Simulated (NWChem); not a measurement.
|  | SMILES | formula | geometry optimised at |
|---|---|---|---|
| A | [SeH][Mg][I] | MgHSeI | PBE-D3(BJ)/def2-SVP |
| B | C#C[C@@H](F)B(F)F | C3H2BF3 | PBE0/def2-SVP |
| C | C[O][Cd][SH] | CH4CdOS | PBE-D3(BJ)/def2-SVP |
| D | C=C1C=CN=C1 | C5H5N | B3LYP/6-31G* (spherical d) |

Rank by dipole moment, lowest first, as NWChem gives it at B3LYP/def2-SVP; def2 core potentials past Kr. Flexible species stand in one conformer each, which need not be the lowest.

A (0.72 D), C (1.15 D), B (1.63 D), D (2.84 D)
